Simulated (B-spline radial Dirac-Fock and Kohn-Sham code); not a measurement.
# Fm⁶⁺: eigenvalues, ΔSCF and the reference

System: fermium as Fm⁶⁺, 1s2 2s2 2p6 3s2 3p6 3d10 4s2 4p6 4d10 4f14 5s2 5p6 5d10 5f8 6s2 6p6.

The density-functional columns are spherical, spin-unpolarised Dirac-Kohn-Sham results without Breit or QED terms: −ε is minus the orbital energy of the initial state and ΔSCF the difference of two total energies. The reference in the last column comes from Dirac-Fock energy differences between relaxed states, corrected for Breit and QED terms. All numbers are from an atomic code on a B-spline grid, in eV; a selection of levels is shown. For the 1s level of heavy atoms much of the gap between ΔSCF and the reference is the Breit and QED part, -991.5 eV here; for other levels the error of the functional can be larger.

```csv
level,PBE −ε,PBE ΔSCF,LDA −ε,LDA ΔSCF,Dirac-Fock
K (1s),142225.6,143121.5,142124.5,143016.5,142018.0
L1 (2s),27515.6,27691.2,27498.2,27674.1,27684.9
L2 (2p1/2),26655.4,26888.9,26646.2,26879.8,26741.1
L3 (2p3/2),20809.6,20979.8,20806.5,20977.0,20966.9
M1 (3s),7192.1,7246.6,7187.4,7242.1,7316.8
M2 (3p1/2),6789.0,6848.7,6786.9,6846.7,6886.9
M3 (3p3/2),5412.9,5462.3,5412.4,5461.9,5517.0
M4 (3d3/2),4777.4,4837.2,4777.6,4837.6,4856.2
M5 (3d5/2),4513.0,4569.6,4513.3,4570.0,4596.0
N1 (4s),1982.9,2008.0,1980.8,2006.0,2060.1
N2 (4p1/2),1794.5,1820.0,1793.6,1819.0,1860.6
N3 (4p3/2),1420.8,1443.4,1420.1,1442.7,1485.5
N4 (4d3/2),1123.2,1146.2,1123.1,1146.2,1172.6
N5 (4d5/2),1056.8,1079.1,1056.8,1079.1,1106.0
N6 (4f5/2),664.7,688.4,665.2,688.9,692.3
N7 (4f7/2),646.2,669.6,646.7,670.1,674.4
O1 (5s),523.3,537.2,523.6,537.5,556.8
O2 (5p1/2),445.2,458.8,445.7,459.3,472.5
O3 (5p3/2),347.7,360.2,347.7,360.1,376.1
O4 (5d3/2),232.7,244.5,232.8,244.7,249.7
O5 (5d5/2),218.0,229.6,218.1,229.7,235.1
"O6,7 (5f)",88.03,97.97,88.30,98.23,95.58
P1 (6s),139.0,147.7,139.4,148.1,150.8
P2 (6p1/2),113.6,121.8,114.0,122.2,120.7
P3 (6p3/2),94.42,101.8,94.76,102.2,100.7
```

Question: Order the estimates of the K (1s) level by their distance from the Dirac-Fock value, nearest first.
A. LDA ΔSCF
B. PBE −ε
C. PBE ΔSCF
D. LDA −ε

Answer: D (106.5 eV), B (207.6 eV), A (998.5 eV), C (1103.6 eV).

An eigenvalue near the reference for a deep level is a cancellation of errors: it lacks relaxation, carries self-interaction and omits Breit and QED terms.

Values without a named source are computed, but for edge energies of neutral atoms, which are taken from tables.

Timing: one of the runs behind this took 26 s (wall time) on one thread of Intel Xeon Platinum 8259CL (Skylake/Cascade Lake). The host was shared with other jobs.
